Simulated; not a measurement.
All-electron atom: Li in [He] 2s0.75 2p0.25 (fractional occupations, a model configuration). Method: scalar-relativistic Kohn-Sham, RPBE, spin-polarised, spherical densities, finite nucleus; open shells are filled with parallel spins first; Fermi nuclear charge, rms radius 2.444 fm; computed with a radial shooting solver on a logarithmic mesh with Libxc functionals.

Local quantities along the radius. ELF = 1/(1 + alpha^2) is the electron localisation function; alpha = (tau - tau_W)/tau_unif compares the Pauli kinetic energy density with that of the uniform gas (summed over spins). tau is taken from the large components.

r (bohr)    ELF       alpha
0.02088   1.000  0.00003605
0.02317   1.000  0.00003677
0.02591   1.000  0.00003767
0.02899   1.000  0.00003872
0.03242   1.000  0.00003993
0.03626   1.000  0.00004136
0.04024   1.000  0.00004290
0.04501   1.000  0.00004486
0.05034   1.000  0.00004719
0.05631   1.000  0.00004998
0.06298   1.000  0.00005335
0.07044   1.000  0.00005746
0.07816   1.000  0.00006213
0.08743   1.000  0.00006832
0.09779   1.000  0.00007612
0.1094    1.000  0.00008606
0.1223    1.000  0.00009891
0.1357    1.000   0.0001144
0.1518    1.000   0.0001365
0.1698    1.000   0.0001666
0.19      1.000   0.0002084
0.2125    1.000   0.0002677
0.2358    1.000   0.0003467
0.2637    1.000   0.0004718
0.2949    1.000   0.0006636
0.3299    1.000   0.0009665
0.369     1.000    0.001461
0.4094    1.000    0.002221
0.458     1.000    0.003630
0.5122    1.000    0.006203
0.5729    1.000     0.01112
0.6408    1.000     0.02096
0.7168    0.998     0.04171
0.7954    0.993     0.08307
0.8896    0.967      0.1838
0.995     0.847      0.4254
1.113     0.499       1.002
1.245     0.163       2.263
1.381     0.054       4.177
1.545     0.028       5.852
1.728     0.038       5.018
1.933     0.120       2.712
2.162     0.406       1.209
2.399     0.727      0.6129
2.683     0.879      0.3703
3.001     0.922      0.2899
3.357     0.930      0.2738
3.755     0.922      0.2912
4.166     0.900      0.3338
4.66      0.852      0.4165
5.212     0.762      0.5581
5.83      0.612      0.7960
6.521     0.413       1.191
7.294     0.229       1.837
8.093     0.114       2.784
9.052     0.049       4.419
10.13     0.019       7.217
11.33     0.007       12.21
12.67     0.002       21.41
14.06     0.001       37.47
15.72     0.000       72.20

On this mesh the ELF has minima near r = 1.5 bohr, which separate the shells, and maxima near 3.4 (0.93).

Time and hardware: the run behind this took 0.13 s on one thread (processor not recorded).
